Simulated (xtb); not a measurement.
silane (H4Si), singlet, at a GFN2-xTB geometry.

xtb was given this input:
```
$ xtb mol.xyz --gfn 2 --etemp 5000 --json

# file mol.xyz
5

Si    -0.00000000     0.00000000    -0.00000000
H      0.85687118     0.83207387     0.84090169
H     -0.85685565    -0.82713035     0.84578045
H     -0.82961346     0.85438800    -0.84584481
H      0.82959793    -0.85933152    -0.84083733
```

### Question
What does this run give for the partial charges in atom order, total energy (a free energy at this electronic temperature), dipole moment?

### Answer

The partial charges in atom order is Si1 0.43, H2 -0.11, H3 -0.11, H4 -0.11, H5 -0.11 and the total energy (a free energy at this electronic temperature) is -3.7640 Eh. The dipole moment comes out as 0.00 D.
